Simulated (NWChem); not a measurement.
|  | SMILES | formula | geometry optimised at |
|---|---|---|---|
| A | C(/C=C\F)=C/F | C4H4F2 | PBE0/def2-SVP |
| B | F[C@@H]1C=C[C@H]1F | C4H4F2 | PBE0/def2-SVP |
| C | C=CC=C(F)F | C4H4F2 | PBE0/def2-SVP |
| D | F/C(=C\F)C=C | C4H4F2 | PBE0/def2-SVP |

Problem. Rank by dipole moment, lowest first, as NWChem gives it at PW6B95/def2-SVP. Flexible species stand in one conformer each, which need not be the lowest.

Solution. A (0.00 D), C (0.87 D), B (1.85 D), D (2.26 D)
